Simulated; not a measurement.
Q: Db+, configuration [Rn] 5f13.5 6d2.5 7s2 (fractional occupations, a model configuration). Method: Dirac Kohn-Sham, BLYP, spin-unpolarised, spherical densities, finite nucleus; open shells fill j = l - 1/2 first; Fermi nuclear charge, rms radius 5.96 fm (estimated from 0.836 A^(1/3) + 0.57 fm); computed with a radial shooting solver on a logarithmic mesh with Libxc functionals. Some entries of the table are withheld. Estimate them.

orbital  occ.  eigenvalue (hartree)  <1/r> (bohr^-1)  <r^2> (bohr^2)
1s1/2       2             -5920.241            159.1       0.0001759
2s1/2       2             -1166.782            41.68        0.002528
2p1/2       2             -1132.999            41.91        0.001673
2p3/2       4             -854.6954            26.61        0.002824
3s1/2       2             -306.8374            14.85         0.01652
3p1/2       2             -290.7339            14.82         0.01457
3p3/2       4             -224.4491            10.75         0.02056
3d3/2       4             -199.1807            10.65         0.01516
3d5/2       6             -186.9807            9.961         0.01671
4s1/2       2             -84.39858            6.358         0.07478
4p1/2       2             -76.72411            6.263         0.07317
4p3/2       4             -58.34091            4.872         0.09803
4d3/2       4             -46.30316            4.703         0.09432
4d5/2       6             -43.14583            4.459          0.1017
4f5/2       6             -27.29126              (1)         0.08960
4f7/2       8             -26.38953              (2)         0.09290
5s1/2       2             -20.52813            2.913          0.2980
5p1/2       2             -17.24162            2.805             (3)
5p3/2       4             -12.26298            2.265             (4)
5d3/2       4              -7.46208            2.051          0.4929
5d5/2       6              -6.73544            1.951          0.5344
6s1/2       2              -3.42610            1.235           1.372
6p1/2       2              -2.37347            1.115           1.650
6p3/2       4              -1.52106           0.8812           2.441
5f5/2       6              -1.30635            1.497          0.9209
5f7/2     7.5              -1.18166            1.454          0.9773
7s1/2       2              -0.49154           0.4374           9.398
6d3/2     2.5              -0.43022           0.5935           5.492
6d5/2       0              -0.37835           0.5500           6.360

A: 
(1) 4f5/2 <1/r> (bohr^-1): 4.233
(2) 4f7/2 <1/r> (bohr^-1): 4.142
(3) 5p1/2 <r^2> (bohr^2): 0.3136
(4) 5p3/2 <r^2> (bohr^2): 0.4199

The run behind this took 0.23 s on one thread (processor not recorded).
